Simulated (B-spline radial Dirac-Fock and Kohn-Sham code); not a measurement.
# Fr¹⁹⁺: scattering cross sections and density moments

System: Fr¹⁹⁺, configuration [Xe] 4f14.

The computed values come from a radial atomic solver: relativistic Hartree-Fock (Dirac-Fock) wave functions, averaged over the configuration.

| Property | Result |
| --- | --- |
| Sum of ⟨r⟩ | 21.61 bohr |
| Sum of ⟨r²⟩ | 11.16 bohr² |
| Sum of ⟨1/r⟩ | 697.61 per bohr |
| Langevin diamagnetic susceptibility | -8.84 × 10⁻⁶ cm³/mol |
| Lamb shielding (α²/3)Σ⟨1/r⟩ | 12380 ppm |

Coherent scattering is the Thomson cross section weighted by f₀², without anomalous dispersion; incoherent scattering is Klein-Nishina weighted by S. The Lamb formula is the non-relativistic shielding expression. Electron correlation is left out. A dash stands where the photon energy is too low for the impulse approximation behind that column.

| hν (keV) | coherent (b) | incoherent (b) | incoherent per electron (b) |
| --- | --- | --- | --- |
| 1 | 3052 | – | – |
| 5 | 2577 | 2.979 | 0.0438 |
| 10 | 1778 | 7.613 | 0.112 |
| 20 | 883.5 | 14.50 | 0.213 |
| 100 | 83.78 | 26.64 | 0.392 |
| 200 | 24.93 | 24.89 | 0.366 |
| 500 | 4.605 | 19.00 | 0.279 |
| 1000 | 1.211 | 14.16 | 0.208 |

Incoherent scattering overtakes coherent scattering between 200 and 500 keV.
